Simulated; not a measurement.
Species: the astatine ion At+. Configuration: [Hg] 6p4.

Method: scalar-relativistic Kohn-Sham, LDA (Slater exchange, VWN5 correlation), spin-unpolarised, spherical densities, finite nucleus; Fermi nuclear charge, rms radius 5.5391 fm; hard spherical wall at 2 bohr; computed with a radial shooting solver on a logarithmic mesh with Libxc functionals.

Energy parts (eV):
part                       energy
total                  -621187.66
kinetic                 711699.97
electron-nucleus      -1563728.33
Hartree                 241818.54
exchange-correlation    -10977.85

Orbitals (lengths in bohr, moments of r in powers of bohr):
| orbital | occ. | eigenvalue (eV) | <r> | <r^2> |
|---|---|---|---|---|
| 1s | 2 | -95713.45 | 0.01530 | 0.0003257 |
| 2s | 2 | -17301.20 | 0.06436 | 0.004917 |
| 2p | 6 | -14717.44 | 0.05885 | 0.004239 |
| 3s | 2 | -4174.204 | 0.1661 | 0.03157 |
| 3p | 6 | -3440.927 | 0.1686 | 0.03299 |
| 3d | 10 | -2723.824 | 0.1529 | 0.02735 |
| 4s | 2 | -937.2626 | 0.3641 | 0.1496 |
| 4p | 6 | -697.3610 | 0.3895 | 0.1724 |
| 4d | 10 | -429.5239 | 0.4082 | 0.1922 |
| 4f | 14 | -136.3890 | 0.4227 | 0.2130 |
| 5s | 2 | -137.5973 | 0.8033 | 0.7211 |
| 5p | 6 | -70.6467 | 0.9068 | 0.9163 |
| 5d | 10 | 6.1710 | 1.045 | 1.204 |
| 5f | 0 | 84.6191 | 1.185 | 1.528 |
| 6s | 2 | 56.6381 | 1.257 | 1.740 |
| 6p | 4 | 96.6571 | 1.249 | 1.748 |
| 6d | 0 | 157.2769 | 1.203 | 1.669 |
| 7s | 0 | 284.7949 | 1.201 | 1.676 |

The highest occupied level is 6p at 96.657 eV. The configuration is held as typed, so some empty levels lie below it. The density falls to 0.001 e/bohr^3 at r = 1.98 bohr. The pressure on the wall is 28000 GPa.

The run behind this took 0.18 s of wall time on one thread (processor not recorded).
